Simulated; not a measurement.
Molecule: HgBr, charge 0, multiplicity 2. SMILES of the parent species: [Br][Hg]
Geometry from a B3LYP-D3(BJ)/def2-TZVP optimisation:
```
Hg
Br 1 2.6164
```
Charge 0, spin multiplicity 2.

Wanted: atomisation energy, in kcal/mol. Terms: UHF or UKS for open shells; atomisation electronic, to ground-state atoms; LANL2DZ with its own core potentials from Na on; def2 sets with scalar-relativistic core potentials past Kr; spin-orbit terms left out. First-principles rows: single points at B3LYP-D3(BJ) geometries. The spin state of an ion or metal species was assumed, not searched.

| species | coefficient | E at B3LYP/LANL2DZ, Eh | E at PBE0/def2-TZVPD, Eh |
|---|---|---|---|
| [Br][Hg] as doublet, charge 0 | -1 | -55.94231 | -2727.36047 |
| Br atom | +1 | -13.13045 | -2573.81224 |
| Hg atom | +1 | -42.78447 | -153.51485 |

 1 Eh = 627.5095 kcal/mol.

Question: Work the quantity out at each level.

Answer: 
- B3LYP/LANL2DZ: the sum of coefficient times E is 0.02739 Eh, or 17.19 kcal/mol. Result: 17.2 kcal/mol.
- PBE0/def2-TZVPD: the sum of coefficient times E is 0.03338 Eh, or 20.95 kcal/mol. Result: 20.9 kcal/mol.
